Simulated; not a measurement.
C₃H₆BClO, relaxed with RKS PBE-D4/def2-SVP in the Gaussian-basis code of the program from a rough embedded geometry. The force threshold is 0.03 eV/Å; the program also tests the step.

Total charge 0; spin multiplicity 1. The bonds changed during the relaxation, so this is another structure than the one it started from.

Start:

```xyz
12

O     0.319   -1.937    0.273
C     0.485   -0.635   -0.248
Cl    1.564   -0.683   -1.635
B     0.970    0.412    0.776
C    -0.425    1.133    0.522
C    -0.818    0.122   -0.498
H    -0.102   -2.470   -0.427
H     1.899    0.587    1.516
H    -1.070    1.201    1.387
H    -0.247    2.170    0.062
H    -1.694   -0.444   -0.182
H    -0.881    0.546   -1.545
```

```csv
step,energy (eV),largest force (eV/Å),largest move (Å)
1,-18432.2526,2.741,0.000
2,-18432.6367,1.280,0.122
3,-18432.7130,0.742,0.053
4,-18432.7525,0.536,0.074
5,-18432.8307,0.519,0.195
6,-18432.9415,0.952,0.198
7,-18433.0510,0.981,0.195
8,-18433.1871,0.392,0.195
9,-18433.2652,0.252,0.195
10,-18433.2881,0.364,0.130
11 (rejected),-18433.2865,0.375,0.140
12,-18433.3033,0.142,0.050
13,-18433.3037,0.200,0.026
14,-18433.3055,0.071,0.019
15,-18433.3062,0.044,0.011
16,-18433.3064,0.037,0.015
17,-18433.3069,0.030,0.016
```

End:

```xyz
12

O     0.353   -2.168   -0.048
C     0.244   -0.873    0.044
Cl    2.018    0.316   -1.123
B     1.092    0.363    0.598
C    -0.284    1.232    0.347
C    -0.920   -0.012   -0.364
H    -0.364   -2.541   -0.611
H     1.857    0.395    1.543
H    -0.834    1.484    1.276
H    -0.213    2.137   -0.284
H    -1.868   -0.397    0.082
H    -1.081    0.064   -1.461
```

Run time 28 s (4 threads of an Arm Neoverse V1 on a shared host); peak host memory 0.17 GiB.
